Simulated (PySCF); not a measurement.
Point-charge models of `[O+]#[C-]->[Ga]([Cl])([Cl])[Cl]` (Ga(CO)Cl3) against its computed dipole.

Coordinates (PBE0-D3(BJ)/def2-SVP, Å) and charges (e) from the PBE0/pcSseg-1 (pcSseg-2 on Ga) density (PySCF):

| atom | x | y | z | Mulliken | IAO | Hirshfeld | ESP-fitted |
| --- | --- | --- | --- | --- | --- | --- | --- |
| Ga1 | 0.060 | 0.007 | -0.828 | +0.4270 | +0.6968 | +0.3878 | +0.4363 |
| C2 | -0.071 | -0.043 | 1.430 | +0.3280 | +0.3456 | +0.2258 | +0.2177 |
| O3 | -0.126 | -0.086 | 2.549 | -0.0999 | -0.0989 | -0.0061 | -0.0039 |
| Cl4 | 2.202 | -0.004 | -0.932 | -0.2184 | -0.3142 | -0.2021 | -0.2158 |
| Cl5 | -0.993 | 1.847 | -1.126 | -0.2188 | -0.3143 | -0.2027 | -0.2169 |
| Cl6 | -1.009 | -1.817 | -1.162 | -0.2179 | -0.3150 | -0.2029 | -0.2173 |

Question: What dipole does each set of charges give (1 e·Å = 4.803 D), and what does the density give?

Answer: The full density gives (-0.14, -0.05, 2.93) D, 2.93 D in size; dipole vectors point from the negative to the positive end.

| scheme | μx | μy | μz | size (D) | share of the full size (%) | angle to the full dipole (°) |
| --- | --- | --- | --- | --- | --- | --- |
| Mulliken | -0.14 | -0.05 | 2.71 | 2.71 | 93 | 0 |
| IAO | -0.15 | -0.04 | 3.25 | 3.26 | 111 | 0 |
| Hirshfeld | -0.15 | -0.05 | 3.07 | 3.07 | 105 | 0 |
| ESP-fitted | -0.14 | -0.05 | 3.06 | 3.07 | 105 | 0 |

Question: Which set comes closest?

Answer: Length of the difference vector: ESP-fitted 0.14 D, Hirshfeld 0.14 D, Mulliken 0.22 D, IAO 0.33 D. Closest: ESP-fitted and Hirshfeld. ESP charges are fitted to the potential around the molecule, whose slowest-falling term is the dipole's. 

Question: What is left for the Hirshfeld atoms' own dipoles?

Answer: The shares of the density sum to the whole, so what Σ q r misses lies in dipoles about the nuclei. The atomic dipoles sum to (-0.14, -0.05, 2.93) − (-0.15, -0.05, 3.07) = (0.01, 0.00, -0.14) D, 0.14 D in size.

Question: With the origin at the mean of the coordinates, (0.011, -0.016, -0.012) Å, which are the largest single terms, by size, of the Hirshfeld dipole along the direction of the full one?

Answer: C2 +1.57, Ga1 -1.52, Cl5 +1.07, Cl6 +1.05, Cl4 +0.99 D; all 6 atoms together +3.07 D. The single terms depend on the origin, their sum doesn't.

Question: Give the size of the full dipole in other units.

Answer: 2.93 D = 1.152 au = 0.610 e·Å = 9.77 × 10⁻³⁰ C·m.

Isolated species at its PBE0-D3(BJ)/def2-SVP geometry, gas phase. The calculation is non-relativistic, for gallium too.

The run behind these numbers computed NMR shieldings as well. Time: 34 s wall (with the writing of density and orbital grids); peak memory 1.0 GiB. Hardware: one thread of an Intel Xeon Platinum 8259CL at 2.50 GHz, shared host.
